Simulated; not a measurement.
Reactions of C$_{2}$H$_{5}$BO (`B1CCO1`).

Calculated with an electronic-structure code (gas phase, PBE0-D4/def2-TZVP geometries, no zero-point term in ΔE). CBS: MP2 limit from def2 TZ/QZ plus the TZ coupled-cluster correction, frozen cores. This one scheme is used for every species, atoms too. DFT in def2-TZVPP. B3LYP here is the variant with VWN-RPA as its local correlation; programs differ in this. Open shells (•) are unrestricted, without spin–orbit coupling. Spin–orbit coupling would lower the free atoms: a little for B, C, O. One conformer a species, not always the lowest.

```csv
reaction,CCSD(T)/CBS(def2) (kJ/mol)
`B1CCO1` → `OC1BC1`,?
`B1CCO1` → `B/C=C/O`,113
`B1CCO1` → `BC(=C)O`,141
`B1CCO1` → B• + 2 C• + 5 H• + O•,3662
`B1CCO1` → `BC1CO1`,?
`B1CCO1` → `CC1BO1`,56
```

(1) Fill in the missing values. (An estimate is asked.)

Largest T1 diagnostic: 0.015, for `CC1BO1`.

Answers

(1) The calculation gave: `B1CCO1` → `OC1BC1`: +237.0 kJ/mol; `B1CCO1` → `BC1CO1`: +226.5 kJ/mol.

Wall times of runs on species here: PBE0-D4/def2-TZVP vibrational analysis (5 runs), 77 s to 6.5 min each. They ran on 2 to 4 threads of various AMD EPYC, Arm Neoverse and Intel Xeon processors (where recorded). Some shared hosts; development build.
